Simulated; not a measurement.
Problem. Mc, configuration [Rn] 5f14 6d10 7s1 7p3 6f1 (a chosen configuration; the ground configuration is not known). Method: Dirac Kohn-Sham, RPBE, spin-unpolarised, spherical densities, finite nucleus; open shells fill j = l - 1/2 first; Fermi nuclear charge, rms radius 6.1 fm (estimated from 0.836 A^(1/3) + 0.57 fm); computed with a radial shooting solver on a logarithmic mesh with Libxc functionals. Some entries of the table are withheld. Estimate them.

orbital  occ.  eigenvalue (eV)  <r^2> (bohr^2)
1s1/2       2        -205904.9       0.0001279
2s1/2       2        -42407.08        0.001805
2p1/2       2        -41461.99        0.001141
2p3/2       4        -28814.21        0.002288
3s1/2       2        -11442.21         0.01203
3p1/2       2        -10950.35         0.01041
3p3/2       4        -7878.010         0.01638
3d3/2       4        -7080.112         0.01195
3d5/2       6        -6574.292         0.01344
4s1/2       2        -3320.281         0.05407
4p1/2       2        -3072.489         0.05209
4p3/2       4        -2189.391         0.07591
4d3/2       4              (1)         0.07168
4d5/2       6              (2)         0.07833
4f5/2       6        -1149.240         0.06642
4f7/2       8        -1108.232         0.06932
5s1/2       2        -891.8856          0.2073
5p1/2       2        -778.5269             (3)
5p3/2       4        -520.9991             (4)
5d3/2       4        -354.5483          0.3412
5d5/2       6        -318.8080          0.3729
6s1/2       2        -180.4526          0.8333
6p1/2       2        -137.7911          0.9352
5f5/2       6        -120.7238          0.4890
5f7/2       8        -112.7893          0.5123
6p3/2       4         -80.3925           1.443
6d3/2       4         -30.4152           2.268
6d5/2       6         -25.4356           2.597
7s1/2       1         -23.7931           4.615
7p1/2       2         -13.8146           6.479
7p3/2       1          -7.6246           11.95
7d3/2       0          -1.6338           52.86
7d5/2       0          -1.5161           61.11
6f5/2       1          -0.4368           301.9
6f7/2       0          -0.4367           302.1

Solution. 
(1) 4d3/2 eigenvalue (eV): -1798.826
(2) 4d5/2 eigenvalue (eV): -1660.662
(3) 5p1/2 <r^2> (bohr^2): 0.2133
(4) 5p3/2 <r^2> (bohr^2): 0.3062

The calculation behind this took 0.37 s on one thread (processor not recorded).
